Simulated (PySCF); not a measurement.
Spectra and structures to be paired. Computed with TDDFT PBE0/def2-SVPD, vertical, gas phase, core orbitals frozen in the response in PySCF 2.14.0, density-fitted response routines. Geometries: GFN2-xTB; one conformer of each isolated species. Triplets are in the Tamm–Dancoff approximation.

A. `CNC(=O)CC1CC1`
B. `CCO[C@H](C#N)CC`
C. `C=C(F)SCC=O`
D. `C=CN(C)C(=C)OC`
E. `C#CCN[SiH2][Si](F)(F)F`

Lowest singlet levels (six at most, fewer where fewer were computed) with oscillator strengths:

1. 302 nm (f 0.006); 274 nm (f 0.002); 223 nm (f 0.010); 201 nm (f 0.185); 192 nm (f 0.017); 188 nm (f 0.020); T1 3.55 eV
2. 215 nm (f 0.001); 189 nm (f 0.003); 184 nm (f 0.006); 174 nm (f 0.102); 169 nm (f 0.011); 167 nm (f 0.012); T1 5.28 eV
3. 235 nm (f 0.155); 230 nm (f 0.241); 215 nm (f 0.003); 204 nm (f 0.010); 194 nm (f 0.057); 193 nm (f 0.014); T1 3.78 eV
4. 240 nm (f 0.005); 209 nm (f 0.025); 202 nm (f 0.005); 191 nm (f 0.037); 184 nm (f 0.001); 182 nm (f 0.003); T1 4.86 eV
5. 176 nm (f 0.003); 168 nm (f 0.010); 164 nm (f 0.001); 154 nm (f 0.011); 153 nm (f 0.009); 150 nm (f 0.005); T1 6.35 eV

**Question.** Match each spectrum to its molecule.

**Answer.** 1 = C, 2 = A, 3 = D, 4 = E, 5 = B.
- A: S1 at 5.77 eV, HOMO→LUMO+1 (52%), HOMO→LUMO (27%); Löwdin shares by element: HOMO oxygen 61%, carbon 18% or more, nitrogen 7%; LUMO carbon 35% or more, hydrogen 9% or more (atoms not listed hold the other 57%); HOMO -7.14 and LUMO 0.48 eV.
- B: S1 at 7.04 eV, HOMO→LUMO (87%), HOMO→LUMO+1 (11%); Löwdin shares by element: HOMO oxygen 58%, carbon 13% or more, hydrogen 12% or more (atoms not listed hold the other 16%); LUMO carbon 34% or more, nitrogen 22%, hydrogen 9% or more (atoms not listed hold the other 35%); HOMO -8.25 and LUMO 0.26 eV.
- C: S1 at 4.11 eV, HOMO→LUMO (62%), HOMO-1→LUMO (36%); Löwdin shares by element: HOMO carbon 48% or more, sulfur 39%; LUMO carbon 45% or more, oxygen 33%, sulfur 12%; HOMO -7.00 and LUMO -1.50 eV.
- D: S1 at 5.27 eV, HOMO→LUMO (61%), HOMO→LUMO+1 (32%); Löwdin shares by element: HOMO carbon 50% or more, nitrogen 24% (atoms not listed hold the other 26%); LUMO carbon 68% or more (atoms not listed hold the other 32%); HOMO -5.64 and LUMO 0.42 eV.
- E: S1 at 5.16 eV, HOMO→LUMO (97%); Löwdin shares by element: HOMO nitrogen 51%, carbon 19% or more, silicon 10% or more (atoms not listed hold the other 20%); LUMO silicon 57%, hydrogen 7% or more, fluorine 7% or more (atoms not listed hold the other 29%); HOMO -7.70 and LUMO -1.23 eV.
D and E have S1 within 0.11 eV of each other; their strongest listed levels stand at 5.40 eV (f 0.241) and 6.49 eV (f 0.037).

Time and hardware: 5 timed runs behind this (TDDFT PBE0/def2-SVPD; inputs of 12 to 19 atoms) needed 49 s to 3.6 min of wall time each (median 86 s), on one thread of various Arm Neoverse and Intel Xeon processors (where recorded). Some hosts were shared with other jobs, which can slow a run.
